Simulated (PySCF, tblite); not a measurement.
A set of runs on `C=C(C)[C](Cl)CBr` [radical]; the geometry of each is named by its level. Settings lines and outputs come from a driver script.

C5H7BrCl (doublet state).
Atom-mapped SMILES: `[CH2:1]=[C:2]([CH3:3])[C:4]([Cl:5])[CH2:6][Br:7]` (hydrogens: H8, H9 on C1; H10, H11, H12 on C3; H13, H14 on C6)

Step 1: GFN2-xTB geometry optimisation, gas phase (tblite 0.8.0) (from a force-field or distance-geometry start)
```json
{"job": {"kind": "relax", "xc": "GFN2-xTB", "basis": "xTB"}, "charge": 0, "multiplicity": 2}
```
```
step      E/eV     max force
  0    -620.34573    2.103
  1    -620.50656    1.533
  2    -620.62340    0.771
...
119    -621.60639    0.024
120    -621.60645    0.020
121    -621.60650    0.019
122    -621.60653    0.014
123    -621.60654    0.007
```

Energy lowered by 29.1 kcal/mol over 123 steps; largest atomic force 0.007 eV/Å at the end. «max force» is the largest atomic force in eV/Å.

Step 2: GFN2-xTB harmonic vibrations, gas phase (tblite 0.8.0) (on the GFN2-xTB geometry)
```json
{"job": {"kind": "ir", "xc": "GFN2-xTB", "basis": "xTB"}, "charge": 0, "multiplicity": 2}
```
```
(table of modes left out)
```

36 modes from 60 to 3162 cm⁻¹ (unscaled, harmonic); zero-point energy 64.2 kcal/mol; all wavenumbers are real at this level.

Step 3: UKS B3LYP, def2-TZVP with a decontracted core on Br, pcH-1 on C Cl H, non-relativistic, mean-field spin-orbit, GIAO (PySCF 2.14.0) (on the GFN2-xTB geometry)
```json
{"job": {"kind": "epr", "basis": "pcH-1"}, "charge": 0, "multiplicity": 2}
```
```
...
E = -3229.11863549 Eh   <S^2> = 0.7737 (exact 0.7500)
g shifts (ppm)      1          2          3
  rmc          -192       -192       -192
  gc             -7         75         61
  oz_so         226      12259      23783
  total          27      12142      23652
hyperfine (MHz)  atom isotope    a_iso     a_fc   dipolar eigenvalues
    0   13C      40.77      40.86    -39.49    -37.76     77.25
    1   13C     -41.86     -41.89    -26.20     10.77     15.43
    2   13C       4.58       4.58     -0.98      0.07      0.91
    3   13C      67.73      67.08    -53.15    -51.91    105.06
    4  35Cl       3.50       3.46    -18.78    -11.39     30.17
    5   13C      -0.95      -0.56     -4.63      0.83      3.79
    6  79Br     134.89     110.34   -134.92   -130.64    265.56
    7    1H     -31.41     -31.41    -15.74     -1.49     17.23
    8    1H     -32.44     -32.42    -19.29     -0.44     19.73
    9    1H     -15.68     -15.67     -1.92     -0.89      2.81
   10    1H      -2.03      -2.02     -1.78     -1.21      2.99
   11    1H     -14.02     -13.99     -1.99     -0.76      2.75
   12    1H       8.44       8.55     -3.84     -1.95      5.80
   13    1H      22.36      22.49     -4.39     -1.25      5.64
```

⟨S²⟩ 0.774; g_iso 2.0143. rmc, gc and oz_so are the mass-correction, gauge-correction and orbital-Zeeman/spin–orbit parts of the g shift along its three principal axes; a_iso is the isotropic hyperfine coupling and a_fc its Fermi-contact part. The log counts atoms from 0, this text from 1.

Q: CPU time on an Intel Xeon Platinum 8259CL at 2.50 GHz with one thread, on a shared host?

A: Step 3 CPU time: 4.2 min.

Geometry of the electronic-property runs (GFN2-xTB):
```
atom  x, y, z in Å
C1    -1.4837    1.3128    0.5332
C2    -0.5963    0.3628    0.1398
C3    -0.9707   -0.6114   -0.9431
C4     0.6870    0.2348    0.7113
Cl5    1.2294    1.3813    1.8733
C6     1.6668   -0.7532    0.3103
Br7    2.6583   -0.1861   -1.4159
H8    -1.2517    2.0266    1.3023
H9    -2.4549    1.3825    0.0794
H10   -1.0005   -1.6290   -0.5563
H11   -1.9526   -0.3682   -1.3376
H12   -0.2520   -0.5741   -1.7593
H13    2.4796   -0.8709    1.0196
H14    1.2406   -1.7085    0.0210
```

 (This holds for the electronic-property runs.)

One conformer stands for the species.
